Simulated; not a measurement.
Start from `N[CH]([AlH2])[SiH3]` and change one atom or group to get `NC([SiH3])[SiH2]O`.

PBE0-D4/def2-TZVP geometries, multiplicity 1. Each molecule was computed in one conformer, which needn't be the lowest.

```csv
property,`N[CH]([AlH2])[SiH3]`
HOMO–LUMO gap (PBE0/def2-TZVPP) / eV,5.46
LUMO energy (PBE0/def2-TZVPP) / eV,-1.46
HOMO–LUMO gap (B3LYP/def2-TZVPP) / eV,5.02
HOMO–LUMO gap (ωB97M-V/def2-TZVPP) / eV,9.41
size of the dipole moment (B3LYP/def2-TZVPP) / D,1.84
HOMO energy (ωB97M-V/def2-TZVPP) / eV,-9.29
```

Task: What does the change do to each property? (Estimate.)

Result: The calculation gave: 
```tsv
property	`NC([SiH3])[SiH2]O`	shift
HOMO–LUMO gap (PBE0/def2-TZVPP) / eV	6.67	1.21
LUMO energy (PBE0/def2-TZVPP) / eV	-0.01	1.45
HOMO–LUMO gap (B3LYP/def2-TZVPP) / eV	6.19	1.17
HOMO–LUMO gap (ωB97M-V/def2-TZVPP) / eV	10.57	1.16
size of the dipole moment (B3LYP/def2-TZVPP) / D	1.99	0.15
HOMO energy (ωB97M-V/def2-TZVPP) / eV	-8.98	0.31
```

With PBE0 the HOMO rises by 0.24 eV and the LUMO rises by 1.45 eV, so the gap widens by about 1.21 eV. PBE moves the HOMO by 0.19 eV and ωB97M-V by 0.31 eV. Dipoles are sizes alone; their direction can turn.

B3LYP here is the variant with VWN-RPA as its local correlation; programs differ in this.

Positive LUMOs are unbound, so they and the gaps depend on the basis.

Wall times of runs on species here (12 to 14 atoms): PBE0-D4/def2-TZVPP single point (2 runs), 3.2 to 4.9 s each; wB97M-V/def2-TZVPP single point (2 runs), 12 to 18 s each; PBE0-D4/def2-TZVP relaxation (2 runs), 41 to 45 s each. They ran on 4 threads of Arm Neoverse V1 or Arm Neoverse V2. The hosts were shared, and the program was a development build.
